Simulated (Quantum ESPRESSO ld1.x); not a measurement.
Results of a calculation; reference values are marked as such.
Species: Bk IV. Configuration: [Rn] 5f8.

Code: ld1.x of Quantum ESPRESSO 7.5. Model: Dirac Kohn-Sham, PBEsol, spin-unpolarised, spherical densities, point nucleus; open shells are shared between the two j in proportion to 2j + 1.

Energy parts (eV):
| part | energy |
|---|---|
| total | -876747 |
| kinetic | 1111815 |
| electron-nucleus | -2296120 |
| Hartree | 321724 |
| exchange-correlation | -14166 |

Orbitals (lengths in bohr, moments of r in powers of bohr; <r^-3> diverges for s and p1/2; r(max) is where P^2 peaks; r(90%) holds 90 % of the orbital's charge):
| orbital | occ. | eigenvalue (eV) | <r> | <r^-3> | r(90%) | r(max) | small-component weight |
|---|---|---|---|---|---|---|---|
| 1s1/2 | 2 | -131997.612 | 0.01257 | - | 0.0234 | 0.0074 | 1.45e-01 |
| 2s1/2 | 2 | -25181.624 | 0.05194 | - | 0.0826 | 0.045 | 3.45e-02 |
| 2p1/2 | 2 | -24313.492 | 0.04176 | - | 0.0712 | 0.032 | 3.46e-02 |
| 2p3/2 | 4 | -19313.546 | 0.05271 | 42890 | 0.0858 | 0.041 | 2.86e-02 |
| 3s1/2 | 2 | -6483.505 | 0.1356 | - | 0.201 | 0.126 | 1.19e-02 |
| 3p1/2 | 2 | -6090.807 | 0.1271 | - | 0.193 | 0.116 | 1.19e-02 |
| 3p3/2 | 4 | -4922.618 | 0.1467 | 10890 | 0.220 | 0.136 | 1.01e-02 |
| 3d3/2 | 4 | -4317.808 | 0.1261 | 1949 | 0.196 | 0.104 | 9.98e-03 |
| 3d5/2 | 6 | -4088.557 | 0.1318 | 1451 | 0.203 | 0.109 | 9.55e-03 |
| 4s1/2 | 2 | -1722.621 | 0.2934 | - | 0.420 | 0.281 | 4.42e-03 |
| 4p1/2 | 2 | -1543.401 | 0.2909 | - | 0.422 | 0.276 | 4.31e-03 |
| 4p3/2 | 4 | -1230.634 | 0.3289 | 2959 | 0.475 | 0.311 | 3.62e-03 |
| 4d3/2 | 4 | -950.696 | 0.3235 | 502.9 | 0.479 | 0.299 | 3.41e-03 |
| 4d5/2 | 6 | -894.370 | 0.3345 | 363.7 | 0.494 | 0.309 | 3.25e-03 |
| 4f5/2 | 6 | -525.536 | 0.3190 | 92.80 | 0.492 | 0.261 | 2.91e-03 |
| 4f7/2 | 8 | -510.209 | 0.3243 | 86.22 | 0.499 | 0.263 | 2.84e-03 |
| 5s1/2 | 2 | -413.100 | 0.6011 | - | 0.848 | 0.577 | 1.50e-03 |
| 5p1/2 | 2 | -340.817 | 0.6215 | - | 0.884 | 0.591 | 1.40e-03 |
| 5p3/2 | 4 | -261.889 | 0.7017 | 742.9 | 0.997 | 0.660 | 1.14e-03 |
| 5d3/2 | 4 | -156.920 | 0.7728 | 107.1 | 1.12 | 0.704 | 9.36e-04 |
| 5d5/2 | 6 | -145.162 | 0.8005 | 76.10 | 1.16 | 0.727 | 8.80e-04 |
| 6s1/2 | 2 | -82.091 | 1.315 | - | 1.87 | 1.20 | 3.70e-04 |
| 6p1/2 | 2 | -60.520 | 1.456 | - | 2.09 | 1.30 | 2.99e-04 |
| 6p3/2 | 4 | -47.456 | 1.689 | 117.0 | 2.43 | 1.51 | 2.21e-04 |
| 5f5/2 | 3.42857 | -32.445 | 1.147 | 10.07 | 1.82 | 0.881 | 4.58e-04 |
| 5f7/2 | 4.57143 | -30.866 | 1.179 | 9.090 | 1.88 | 0.902 | 4.36e-04 |

The highest occupied level is 5f7/2 at -30.866 eV. Summed over all electrons, <r^2> = 49.76 bohr^2, which gives a Langevin (diamagnetic) susceptibility term of -39.4 x 10^-6 cm^3/mol.

The calculation behind this took 2.1 s of wall time on one thread (processor not recorded).
